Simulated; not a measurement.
Coulomb parameter of the 4f shell of the neodymium ion Nd+ in the model configuration [Xe] 4f4 6s1, as a second difference U = [E(n + 0.25) + E(n - 0.25) - 2 E(n)] / (0.25)^2 with all orbitals relaxed. "Bare": the charge of the atom changes with n. "Screened": the 6s shell takes up the change at fixed total charge, which measures U(4f,4f) + U(6s,6s) - 2 U(4f,6s). All-electron calculation, scalar-relativistic Kohn-Sham, BLYP, spin-unpolarised, spherical densities, point nucleus. Program: a radial shooting solver on a logarithmic mesh with Libxc functionals. Estimate both.

Answer. U(bare) = 12.875 eV, U(screened by 6s) = 5.085 eV, against the Slater integral F0(4f,4f) = 23.434 eV with frozen orbitals.

Cost: 5 timed runs behind this needed 0.15 to 0.16 s of wall time each (median 0.16 s), on one thread (processor not recorded).
